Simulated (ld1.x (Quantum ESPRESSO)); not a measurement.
Pseudopotential generation for Zr: RRKJ, revPBE, scalar-relativistic.

```
Element                 : zirconium (Zr)
Generator               : ld1.x (Quantum ESPRESSO) 7.5
Type                    : norm-conserving RRKJ (Kleinman–Bylander form)
Functional              : revPBE
Relativity              : scalar-relativistic
Frozen core             : [Kr]
Valence charge          : 4
Reference configuration : 4d2 5s1.5 5p0 (charge +0.5)
Partial waves           : 5s (bound): rc 2.80 bohr; 5p (bound, empty): rc 3.95 bohr; 4d (bound): rc 2.35 bohr
Local potential         : the d channel
Core correction         : none
```

All-electron outer shells of the reference configuration (revPBE, scalar-relativistic, ld1.x):

```json
{"shell": "4p", "level (eV)": "-35.63", "outermost node (bohr)": "0.56", "outermost maximum (bohr)": "1.17"}
{"shell": "5s", "level (eV)": "-7.04", "outermost node (bohr)": "1.46", "outermost maximum (bohr)": "3.08"}
{"shell": "4d", "level (eV)": "-6.62", "outermost node (bohr)": "0.58", "outermost maximum (bohr)": "1.59"}
{"shell": "5p", "level (eV)": "-3.73", "outermost node (bohr)": "1.69", "outermost maximum (bohr)": "3.90"}
```

Problem. Is a potential produced?

Solution. No. ld1.x (Quantum ESPRESSO) 7.5 stopped with "compute_chi: n is too large": the Bessel-function wave could not be built (negative determinant in compute_phi), and the routine for χ then failed on it.

Timing: the calculation behind this lasted 0.11 s of wall time on one thread (processor not recorded).
